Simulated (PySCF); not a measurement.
Deuteron quadrupole couplings in W(CtBu)(NH2)3

Species: W(CtBu)(NH2)3, C5H15N3W (singlet state).
Structure used (PBE0-D3(BJ)/def2-SVP), in Å, numbered top down from 1:
```xyz
24
C5H15N3W angstrom
W     -0.0080    0.0097   -1.9265
C     -0.0143    0.0035   -0.1797
C     -0.0080   -0.0043    1.3084
C      0.9275    1.1027    1.8126
C     -1.4335    0.2463    1.8195
C      0.4882   -1.3702    1.8013
H      1.9526    0.9473    1.4436
H      0.9551    1.1142    2.9149
H      0.5897    2.0898    1.4631
H     -1.4551    0.2443    2.9221
H     -2.1212   -0.5327    1.4578
H     -1.8099    1.2188    1.4682
H      1.5038   -1.5749    1.4305
H     -0.1699   -2.1773    1.4462
H      0.5088   -1.3998    2.9035
N      1.9095   -0.1025   -2.3415
H      2.6916   -0.1592   -1.6995
H      2.2511   -0.1337   -3.3009
N     -0.8666    1.7267   -2.3501
H     -1.2282    2.4261   -1.7118
H     -1.0097    2.0338   -3.3112
N     -1.0592   -1.5935   -2.3604
H     -1.5004   -2.2498   -1.7267
H     -1.2516   -1.8658   -3.3233
```

Level: PBE0/pcSseg-1 (def2-TZVP on W) (PySCF, non-relativistic but for the core potentials past Kr); Q(2H) = 0.00286 b; rigid geometry, the same for H and D, with no vibrational averaging.

Task: Rank these positions by the coupling χzz of a deuteron there, largest first.
A. H23 (hydrogen on nitrogen)
B. H13 (hydrogen on carbon)
C. H21 (hydrogen on nitrogen)

Result: A (278 kHz), C (269 kHz), B (197 kHz).

Task: What are Vzz, η and χzz (234.96 MHz × Q × Vzz) at all hydrogens?

Result: 
| atom | bonded to | bond length (Å) | Vzz (au) | η | χzz (kHz) |
| --- | --- | --- | --- | --- | --- |
| H7 | C4 | 1.101 | 0.2933 | 0.02 | 197 |
| H8 | C4 | 1.103 | 0.2900 | 0.02 | 195 |
| H9 | C4 | 1.100 | 0.2933 | 0.02 | 197 |
| H10 | C5 | 1.103 | 0.2898 | 0.02 | 195 |
| H11 | C5 | 1.100 | 0.2932 | 0.02 | 197 |
| H12 | C5 | 1.100 | 0.2936 | 0.02 | 197 |
| H13 | C6 | 1.100 | 0.2932 | 0.02 | 197 |
| H14 | C6 | 1.100 | 0.2936 | 0.02 | 197 |
| H15 | C6 | 1.103 | 0.2899 | 0.02 | 195 |
| H17 | N16 | 1.013 | 0.4141 | 0.13 | 278 |
| H18 | N16 | 1.019 | 0.4006 | 0.16 | 269 |
| H20 | N19 | 1.014 | 0.4137 | 0.13 | 278 |
| H21 | N19 | 1.019 | 0.4003 | 0.16 | 269 |
| H23 | N22 | 1.013 | 0.4142 | 0.13 | 278 |
| H24 | N22 | 1.019 | 0.4005 | 0.16 | 269 |

Task: Average by the element that carries the hydrogen.

Result: on C: 196 kHz over 9 positions, mean bond length 1.101 Å; on N: 274 kHz over 6 positions, mean bond length 1.016 Å.

Task: Give the 2H NMR doublet splittings at H9 for a magnetic field along the z, y and x axes of the gradient: 3χ/2, 3χ(1 + η)/4, 3χ(1 − η)/4.

Result: With |χ| = 197.1 kHz and η = 0.024: 296, 151 and 144 kHz, to first order and without motion.

Isolated species at its PBE0-D3(BJ)/def2-SVP geometry, gas phase. Atoms past krypton carry effective core potentials; spin–orbit coupling is left out. With so small a basis the couplings can be 20 % off.

The PBE0/pcSseg-1 W:def2-TZVP NMR shielding run behind this (24 atoms in its input) took 3.8 min (wall time) on one thread of Intel Xeon at 2.5 GHz, with a peak memory of 1.4 GiB. The host was shared with other jobs.
